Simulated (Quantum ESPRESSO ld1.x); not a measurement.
Species: Th. Configuration: [Hg] 6p5.5 6d2.5 7s2 (fractional occupations, a model configuration).

Method: Dirac Kohn-Sham, PBE, spin-unpolarised, spherical densities, point nucleus; open shells fill j = l - 1/2 first; computed with ld1.x of Quantum ESPRESSO 7.5.

Energy parts (eV):
| part | energy |
|---|---|
| total | -722087 |
| kinetic | 875914 |
| electron-nucleus | -1855618 |
| Hartree | 270120 |
| exchange-correlation | -12504 |

Orbitals (lengths in bohr, moments of r in powers of bohr; r(max) is where P^2 peaks; r(90%) holds 90 % of the orbital's charge):
orbital,occ.,eigenvalue (eV),<r>,r(max),<1/r>,r(90%)
1s1/2,2,-109818,0.01409,0.008435,118.3,0.0260
2s1/2,2,-20341.3,0.05842,0.05016,29.75,0.0923
2p1/2,2,-19595.5,0.04745,0.03601,29.64,0.0801
2p3/2,4,-16160.6,0.05741,0.04469,22.21,0.0933
3s1/2,2,-5097.42,0.1520,0.1414,10.84,0.224
3p1/2,2,-4759.81,0.1430,0.1311,10.74,0.216
3p3/2,4,-3973.04,0.1610,0.1484,8.775,0.241
3d3/2,4,-3436.18,0.1390,0.1144,8.678,0.216
3d5/2,6,-3274.84,0.1443,0.1190,8.274,0.223
4s1/2,2,-1281.97,0.3314,0.3154,4.639,0.475
4p1/2,2,-1131.13,0.3303,0.3116,4.525,0.479
4p3/2,4,-928.363,0.3663,0.3455,3.850,0.529
4d3/2,4,-687.450,0.3643,0.3337,3.667,0.540
4d5/2,6,-649.972,0.3753,0.3436,3.526,0.556
4f5/2,6,-334.020,0.3676,0.2942,3.248,0.572
4f7/2,8,-324.466,0.3731,0.2986,3.195,0.580
5s1/2,2,-282.775,0.6979,0.6608,2.037,0.986
5p1/2,2,-225.440,0.7288,0.6821,1.924,1.04
5p3/2,4,-178.999,0.8077,0.7538,1.677,1.15
5d3/2,4,-95.2957,0.9132,0.8215,1.453,1.33
5d5/2,6,-88.4577,0.9414,0.8454,1.402,1.37
6s1/2,2,-46.2147,1.534,1.413,0.8665,2.17
6p1/2,2,-29.6456,1.714,1.544,0.7674,2.46
6p3/2,3.5,-21.7334,1.938,1.729,0.6666,2.79
7s1/2,2,-4.4830,4.028,3.496,0.3131,5.86
6d3/2,2.5,-3.5900,3.003,2.350,0.4309,4.64
6d5/2,0,-3.0468,3.170,2.457,0.4079,4.92

The highest occupied level is 6d3/2 at -3.590 eV. The density falls to 0.001 e/bohr^3 at r = 5.45 bohr. Summed over all electrons, <r^2> = 110.2 bohr^2, which gives a Langevin (diamagnetic) susceptibility term of -87.3 x 10^-6 cm^3/mol.

Timing: the run behind this needed 0.95 s on one thread of Intel Xeon at 2.6 GHz. The host was shared, so the time is rough.
